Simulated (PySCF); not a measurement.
The metal is changed in MF3. All species are isolated molecules in the gas phase. Multiplicities are imposed; where one is given, others were not computed.

The charge on the central atom (meta-Löwdin) from two functionals at the same geometries (TPSS-D3(BJ)/def2-SVP), both in PySCF: PBE-D3(BJ)/def2-TZVP and B3LYP-D3(BJ)/def2-TZVP. B3LYP has the VWN-RPA correlation part, as in Gaussian. 

```
species                                              PBE-D3(BJ)/def2-TZVP (e)
---------------------------------------------------  ------------------------
M = Ti, multiplicity 2 ([Ti(F)3])                                        1.29
M = Fe, multiplicity 4 ([Fe(F)3] (excited quartet))                      1.39
M = Fe, multiplicity 6 ([Fe(F)3] (lower sextet))                         1.63
```

Q: What does B3LYP-D3(BJ)/def2-TZVP give for each?

A: 
- M = Ti, multiplicity 2 ([Ti(F)3]): 1.46
- M = Fe, multiplicity 4 ([Fe(F)3] (excited quartet)): 1.56
- M = Fe, multiplicity 6 ([Fe(F)3] (lower sextet)): 1.80
Over these rows, drawn at random from the members with no instability flagged (it was tested for open shells, ions and some series alone), PBE minus B3LYP-D3(BJ): mean -0.17 e, from -0.17 e to -0.16 e.
